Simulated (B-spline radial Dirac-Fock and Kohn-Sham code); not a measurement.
Dipole and non-dipole photoemission parameters of Cf³⁺ 4d5/2

System: Cf³⁺ in the configuration 1s2 2s2 2p6 3s2 3p6 3d10 4s2 4p6 4d10 4f14 5s2 5p6 5d10 5f9 6s2 6p6; threshold 958.1 eV (orbital energy of the model). Method: Dirac-Hartree-Slater photoionisation with a Latter tail; cross sections with all multipoles, angular parameters from the dipole term and its interference with E2. Computed with a radial atomic solver.

```tsv
hν (eV)	σ (kb)	β	γ	δ
1000	356	-0.167	-0.029	-0.070
1060	343	-0.214	-0.111	0.072
1253.6	308	0.273	0.111	0.178
1486.9	260	0.657	0.244	0.092
1950	180	1.025	0.112	0.023
2000	173	1.049	0.094	0.020
2980	83.9	1.290	-0.067	0.012
3780	50.9	1.351	-0.018	0.023
3800	?	?	?	?
4000	44.8	1.360	0.010	0.027
4230	39.4	1.366	0.044	0.030
5160	24.5	1.371	0.203	0.045
5190	24.2	1.371	0.208	0.045
5414.7	21.8	1.370	0.249	0.049
8047.8	7.67	1.320	0.732	0.089
8700	6.17	1.304	0.843	0.099
9400	4.95	1.286	0.957	0.110
9720	4.49	1.278	1.008	0.115
10600	3.49	1.255	1.139	0.128
13200	1.80	1.190	1.484	0.168
```

Question: Give the values at 3800 eV.

Answer: σ = 50.3 kb, β = 1.352, γ = -0.016, δ = 0.024.
